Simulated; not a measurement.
`C[SiH2]C(O)F` + `BO` → `BO[SiH2]C` + `OCF`  (ligand exchange at the Si–C bond)

Program: an electronic-structure code. Geometries: PBE0-D4/def2-TZVP. ΔE: electronic, gas phase. CCSD(T)/CBS is the MP2 limit (def2-TZVPP, def2-QZVPP) plus CCSD(T) − MP2 in def2-TZVPP, frozen cores. This one scheme is used for every species. DFT in def2-TZVPP. B3LYP here is the variant with VWN-RPA as its local correlation; programs differ in this. One conformer a species, not always the lowest.

Task: Is it downhill or uphill in electronic energy at CCSD(T)/CBS, and by how much? (Estimate.)

Result: The calculation gave: Downhill: ΔE = -1.20 eV.

Task: What do these levels give: PBE-D4, r2SCAN-D4, PBE0-D4, ωB97M-V, B3LYP, HF/def2-TZVPP, SCS-MP2/def2-TZVPP, CCSD/def2-TZVPP, HF/def2-QZVPP, SCS-MP2/def2-QZVPP, MP2/CBS(def2), CCSD/CBS(def2)? (An estimate is asked.)

Result: the program gave: PBE-D4 -1.02, r2SCAN-D4 -1.16, PBE0-D4 -1.11, ωB97M-V -1.15, B3LYP -1.21, HF/def2-TZVPP -1.45, SCS-MP2/def2-TZVPP -1.27, CCSD/def2-TZVPP -1.24, HF/def2-QZVPP -1.47, SCS-MP2/def2-QZVPP -1.27, MP2/CBS(def2) -1.23, CCSD/CBS(def2) -1.23 eV.

Largest T1 diagnostic among the species: 0.014.

From PBE to PBE0 (25 % exact exchange), in def2-TZVPP and without D4, ΔE moves by −0.09 eV. In def2-TZVPP, CCSD(T) changes the Hartree–Fock value by +0.25 eV (the triples alone add +0.04 eV) and MP2 changes it by +0.21 eV.

Wall times of runs on species here (5 to 12 atoms): PBE-D4/def2-TZVPP single point (4 runs), 0.75 to 2.5 s each; CCSD(T)/def2-TZVPP single point (4 runs), 2.5 s to 3.7 min each. They ran on 2 to 4 threads of AMD EPYC 9R45 or Arm Neoverse V1 (where recorded). Some hosts were shared, so the times are rough. The program was a development build.
